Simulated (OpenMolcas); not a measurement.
**C3H2F4 ((1e)-1,3,3,3-tetrafluoro-1-propene): methods side by side**

The species is C3H2F4 (9 atoms), meant as a singlet with charge 0. As SMILES, `F/C=C/C(F)(F)F`. The coordinates come from a PBE0-D4/def2-TZVP relaxation.

```xyz
9

F     0.5903   -2.0588    1.4191
C     0.5525   -1.1568    0.4487
C    -0.2454   -0.1088    0.5116
C    -0.2890    0.9029   -0.5748
F    -1.5193    1.0003   -1.0993
F     0.0308    2.1220   -0.1170
F     0.5510    0.6209   -1.5783
H     1.2303   -1.3801   -0.3663
H    -0.9013    0.0584    1.3562
```

Each level gives the dipole moment (D). The values are calculated.

| level | kind | program | value (D) |
| --- | --- | --- | --- |
| HF/6-31G* (RICD fitting, Cartesian functions) | Hartree–Fock | OpenMolcas | 1.22 |
| SVWN5/6-31G* (spherical functions) | LDA | OpenMolcas | 1.10 |
| BLYP/6-31G* (spherical functions) | GGA | OpenMolcas | 1.07 |
| M06-L/6-31G* (spherical functions) | meta-GGA | OpenMolcas | 1.12 |
| TPSS/6-31G* (spherical functions) | meta-GGA | OpenMolcas | 1.10 |
| M06-2X/6-31G* (spherical functions) | hybrid meta-GGA | OpenMolcas | 1.15 |

The values span 1.07 to 1.22 D. Magnitudes only.

Time and hardware: 6 timed runs behind this (inputs of 9 atoms) needed 5.1 to 81 s of wall time each (median 67 s), on one thread of AMD EPYC 7R43 (Zen 3) or Intel Xeon Platinum 8259CL (Skylake/Cascade Lake). Launch command of the longest: `pymolcas test.input > test.log`. The hosts were shared, so the times are rough.
